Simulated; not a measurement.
Exchange energies: the exact (Fock) value of the Kohn-Sham orbitals and density-functional approximations, as 100 (|E| - |E exact|)/|E exact|, negative where the magnitude is too small. Species: Eu2+ [Xe] 4f7; H 1s1; Cn [Rn] 5f14 6d10 7s2; Sr2+ [Kr]. Calculated with a radial shooting solver on a logarithmic mesh with Libxc functionals: non-relativistic Kohn-Sham, exchange-only PBE, spin-polarised, spherical densities, point nucleus. Every spin shell is full or empty, so the densities are truly spherical. Functionals are evaluated on that one density, not self-consistently.

\begin{tabular}{lrrrr}
functional & Eu2+ & H & Cn & Sr2+ \\ \hline
exact (hartree) & -230.039 & -0.305509 & -595.188 & -101.611 \\
LDA & -4.21 & -13.98 & -3.28 & -5.45 \\
B88 & +0.18 & -0.37 & +0.02 & +0.04 \\
PBEsol & -1.91 & -5.91 & -1.59 & -2.51 \\
OPTX & +1.68 & -0.17 & +2.25 & +0.91 \\
WC & -0.60 & -3.57 & -0.56 & -0.97 \\
B86b & +0.13 & -0.58 & -0.05 & +0.03 \\
APBE & +0.41 & +0.04 & +0.15 & +0.38 \\
TPSS & -0.23 & +0.29 & -0.52 & -0.15 \\
revTPSS & -0.79 & +0.25 & -0.90 & -0.84 \\
r2SCAN & -0.04 & +0.28 & -0.27 & -0.04 \\
MS2 & -0.51 & +0.38 & -0.71 & -0.46 \\
Tao-Mo & -0.70 & +0.39 & -0.84 & -0.71 \\
\end{tabular}

Timing: 4 timed runs behind this needed 0.04 to 0.24 s of wall time each, on one thread (processor not recorded).
